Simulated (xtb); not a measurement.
C3H9FSi, SMILES CC[Si@H](C)F. All values are semi-empirical tight-binding results from xtb (GFN2-xTB unless named), good for trends rather than for accurate numbers. Geometry optimised at GFN2-xTB. The structure was generated by enumeration; whether it is a known compound was not checked. One conformer was computed; it need not be the lowest.

Optimised geometry:

Bond lengths (Å): C1–C2 1.526, C1–H6 1.089, C1–H7 1.088, C1–H8 1.087, C2–Si3 1.899, C2–H9 1.092, C2–H10 1.092, Si3–C4 1.893, Si3–F5 1.623, Si3–H11 1.459, C4–H12 1.086, C4–H13 1.086, C4–H14 1.087. Angles (°): C2–C1–H6 110.8, C2–C1–H7 110.8, C2–C1–H8 110.7, H6–C1–H7 108.1, H6–C1–H8 108.2, H7–C1–H8 108.1, C1–C2–Si3 113.7, C1–C2–H9 108.9, C1–C2–H10 108.8, Si3–C2–H9 109.3, Si3–C2–H10 109.7, H9–C2–H10 106.1, C2–Si3–C4 112.5, C2–Si3–F5 106.4, C2–Si3–H11 113.2, C4–Si3–F5 107.1, C4–Si3–H11 113.2, F5–Si3–H11 103.6, Si3–C4–H12 111.7, Si3–C4–H13 110.9, Si3–C4–H14 111.4, H12–C4–H13 107.6, H12–C4–H14 107.7, H13–C4–H14 107.5.

Question: Estimate the properties. (The exact figures need the calculation; the answer reports its results.)

Answer: 
```
Quantity                                       Result
--------------------------------------  -------------
orbital gap                                   6.31 eV
dipole moment                                  2.08 D
zero-point energy                       70.7 kcal/mol
G − E(el) at 298.15 K (modified RRHO)   50.4 kcal/mol
static polarisability (D4 model)           68.7 bohr³
solvation energy, GFN2-xTB/ALPB(water)  -0.8 kcal/mol
solvation energy, GFN2-xTB/ALPB(chcl3)  -4.0 kcal/mol
```

Question: Give the atomic charges and the Wiberg bond orders between heavy atoms. (Estimate from the structure and the level; the computed values follow.)

Answer: charges (e) C1 -0.10, C2 -0.15, Si3 0.55, C4 -0.20, F5 -0.29, H6 0.03, H7 0.03, H8 0.02, H9 0.03, H10 0.03, H11 -0.07, H12 0.03, H13 0.04, H14 0.05. Bond orders C1–C2 1.03, C2–Si3 0.89, Si3–C4 0.91, Si3–F5 1.06.
